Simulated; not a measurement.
Results of a calculation; reference values are marked as such.
Fl, configuration [Rn] 5f14 6d9.5 7s2 7p2.5 (fractional occupations, a model configuration).

Level of theory: Dirac Kohn-Sham, PBE, spin-unpolarised, spherical densities, finite nucleus; open shells are shared between the two j in proportion to 2j + 1; Fermi nuclear charge, rms radius 6.1 fm (estimated from 0.836 A^(1/3) + 0.57 fm) (a radial shooting solver on a logarithmic mesh with Libxc functionals).

Energy parts (eV):
part                       energy
total                 -1353652.17
kinetic                1973304.70
electron-nucleus      -3786178.68
Hartree                 479070.30
exchange-correlation    -19848.48

Orbitals (lengths in bohr, moments of r in powers of bohr; r(max) is where P^2 peaks; r(90%) holds 90 % of the orbital's charge):
orbital,occ.,eigenvalue (eV),r(90%),r(max),<r^2>
1s1/2,2,-200922.1,0.0182,0.005021,0.0001322
2s1/2,2,-41186.40,0.0631,0.03342,0.001869
2p1/2,2,-40235.20,0.0528,0.02144,0.001187
2p3/2,4,-28221.94,0.0713,0.03385,0.002335
3s1/2,2,-11082.66,0.154,0.09661,0.01242
3p1/2,2,-10594.50,0.146,0.08752,0.01077
3p3/2,4,-7681.379,0.180,0.1115,0.01675
3d3/2,4,-6894.839,0.159,0.08411,0.01222
3d5/2,6,-6408.999,0.167,0.08990,0.01373
4s1/2,2,-3195.333,0.319,0.2142,0.05586
4p1/2,2,-2951.145,0.316,0.2081,0.05390
4p3/2,4,-2116.469,0.377,0.2518,0.07780
4d3/2,4,-1732.395,0.373,0.2377,0.07358
4d5/2,6,-1600.347,0.389,0.2488,0.08029
4f5/2,6,-1097.029,0.370,0.2028,0.06831
4f7/2,8,-1057.955,0.377,0.2075,0.07123
5s1/2,2,-845.3824,0.616,0.4259,0.2148
5p1/2,2,-734.4301,0.629,0.4287,0.2215
5p3/2,4,-492.5809,0.750,0.5100,0.3156
5d3/2,4,-329.8736,0.803,0.5255,0.3532
5d5/2,6,-296.0697,0.840,0.5479,0.3856
6s1/2,2,-162.6333,1.24,0.8380,0.8739
6p1/2,2,-121.4785,1.33,0.8755,0.9865
5f5/2,6,-103.1047,0.999,0.5840,0.5147
5f7/2,8,-95.7321,1.02,0.5960,0.5394
6p3/2,4,-68.8047,1.66,1.066,1.517
6d3/2,3.8,-21.1742,2.18,1.253,2.484
6d5/2,5.7,-16.7594,2.36,1.327,2.876
7s1/2,2,-16.3004,3.11,1.879,5.194
7p1/2,0.833333,-7.4167,3.93,2.176,7.950
7p3/2,1.66667,-2.9239,5.86,3.007,17.00

The highest occupied level is 7p3/2 at -2.924 eV. The density falls to 0.001 e/bohr^3 at r = 4.89 bohr. Summed over all electrons, <r^2> = 96.78 bohr^2, which gives a Langevin (diamagnetic) susceptibility term of -76.6 x 10^-6 cm^3/mol. The electron density at the nucleus is 4.196e+07 e/bohr^3.

The run behind this needed 0.43 s of wall time on one thread (processor not recorded).
